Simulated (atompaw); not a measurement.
# Cutoff test, Np (Z = 93), PAW (atompaw)

Np (Z = 93), PAW, made with atompaw 4.2.0.5 (PBE, scalar-relativistic). Core [Xe] 4f14 5d10, reference 5f4 6s2 6p6 6d1 7s2 7p0. Waves: 6s (bound): rc 2.65 bohr; 7s (bound): rc 3.00 bohr; 6p (bound): rc 2.00 bohr; 7p (bound, empty): rc 3.00 bohr; 6d (bound): rc 3.00 bohr; 6d channel at 1.9 Ry: rc 3.00 bohr; 5f (bound): rc 3.00 bohr; 5f channel at 0.2 Ry: rc 1.10 bohr. Local part: ultrasoft scheme with l = 4 at 0 Ry, radius 2.35 bohr. Core correction: smooth core density matched at 2.15 bohr. Augmentation charge: besselshape compensation charge, radius 2.40 bohr; PAW radius 3.00 bohr; waves and projectors: custom polynom2 7 10 vanderbiltortho.

The pseudo-atom Hamiltonian at the reference potential is diagonalised in spherical Bessel functions j_l(qr) that vanish at 20 bohr, with q² up to the cutoff. All-electron valence levels (Ry): 6s -3.6717, 7s -0.3164, 6p -1.7634, 7p -0.0836, 6d -0.1663, 5f -0.3140.

How do the lowest levels (Ry) of each channel move with the cutoff, and are there ghosts?

```
cutoff (Ry)     s #1     s #2     p #1     p #2    p #3     d #1     f #1  Σ f·Δε (mRy)
          8  -3.6620  -0.3160  -1.7008  -0.0824  0.0505  -0.1550  -0.3055         441.1
         15  -3.6678  -0.3163  -1.7633  -0.0833  0.0501  -0.1649  -0.3115          20.2
         21  -3.6707  -0.3163  -1.7634  -0.0834  0.0500  -0.1658  -0.3123           9.3
         35  -3.6715  -0.3164  -1.7634  -0.0835  0.0500  -0.1662  -0.3136           2.1
         45  -3.6716  -0.3164  -1.7634  -0.0835  0.0500  -0.1663  -0.3138           1.0
         60  -3.6717  -0.3164  -1.7634  -0.0835  0.0500  -0.1663  -0.3139           0.4
        400  -3.6717  -0.3164  -1.7634  -0.0835  0.0500  -0.1663  -0.3140           0.0
```

Result: no extra level below or beside the all-electron valence levels (s, p, d, f tested); 10 mRy is reached at 21 Ry and 1 mRy at 50 Ry.

Time and hardware: the atompaw run behind this took 14 s of wall time on one thread (processor not recorded). Launch command: `atompaw < Np.input > Np.log`.
